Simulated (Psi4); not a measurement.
ClK, singlet, at a GFN2-xTB geometry (such geometries of metal compounds can be far from the true shape).

Here is a job for Psi4.
```
memory 2 GB

molecule {
0 1
  K    -0.00000000   -0.00000000   -1.21784993
  Cl    0.00000000    0.00000000    1.36112639
}

set basis aug-pcseg-1

energy('tpss')
print_variables()
```

Q: What is the computed nuclear repulsion energy (TPSS/aug-pcseg-1 in Psi4)?

A: 66.2760 Eh

Q: What is the computed number of basis functions (TPSS/aug-pcseg-1)?

A: 60

Q: What is the computed dipole moment (TPSS/aug-pcseg-1)?

A: 9.51 D

Q: What total energy does TPSS/aug-pcseg-1 give?

A: -1060.161064 Ha
